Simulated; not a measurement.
```yaml
crystal:
  periodic: [false, false, false]
  atoms:
    - {symbol: C, position_ang: [2.586904, -0.297525, -0.860072]}
    - {symbol: C, position_ang: [2.244364, -1.451780, -0.612790]}
    - {symbol: C, position_ang: [1.910314, -2.796512, -0.377965]}
    - {symbol: C, position_ang: [0.941243, -3.240021, 0.478313]}
    - {symbol: C, position_ang: [0.112637, -2.427401, 1.270823]}
    - {symbol: C, position_ang: [-0.639446, -1.774106, 1.990806]}
    - {symbol: C, position_ang: [-1.482471, -1.076937, 2.872996]}
    - {symbol: C, position_ang: [-2.260869, -0.000627, 2.549497]}
    - {symbol: C, position_ang: [-2.351835, 0.593462, 1.279148]}
    - {symbol: C, position_ang: [-2.479209, 1.155872, 0.193664]}
    - {symbol: C, position_ang: [-2.702970, 1.798051, -1.036182]}
    - {symbol: C, position_ang: [-1.733947, 2.241492, -1.892532]}
    - {symbol: C, position_ang: [-0.347630, 2.131352, -1.690035]}
    - {symbol: C, position_ang: [0.874261, 2.069863, -1.571723]}
    - {symbol: C, position_ang: [2.275059, 2.075368, -1.458802]}
    - {symbol: C, position_ang: [3.053627, 0.999169, -1.135344]}
    - {symbol: H, position_ang: [2.499026, -3.550974, -0.915286]}
    - {symbol: H, position_ang: [0.808230, -4.324796, 0.578713]}
    - {symbol: H, position_ang: [-1.532242, -1.449648, 3.904072]}
    - {symbol: H, position_ang: [-2.890304, 0.428281, 3.339660]}
    - {symbol: H, position_ang: [-3.749336, 1.976082, -1.315328]}
    - {symbol: H, position_ang: [-2.058628, 2.749762, -2.809454]}
    - {symbol: H, position_ang: [2.782397, 3.024644, -1.673249]}
    - {symbol: H, position_ang: [4.140814, 1.146928, -1.108950]}
basis:
  gaussian: {orbitals: def2-TZVP}
magnetization: {spin_polarized: true, initial_magnetization: 2}
hamiltonian: {xc: pbe0, dispersion: d4}
scf: {omitted_lower_state_checks: [starts]}
output: {orbitals: {seedname: orbitals}}
```

```sh
$ dft run in.yaml --threads 4 --pin off --events-out ev --progress --plain --max-ram 6963MiB
```

Problem. Does this run fit into the memory that it is given?

Solution. No. It has 544 basis functions, and the program plans for 9 GiB where 7 GiB are given.

The PBE0-D4/def2-TZVP single point behind this (24 atoms in its input) lasted 17 s of wall time on 4 threads of Arm Neoverse V2. The host was shared, so the time is rough. The program was a development build.
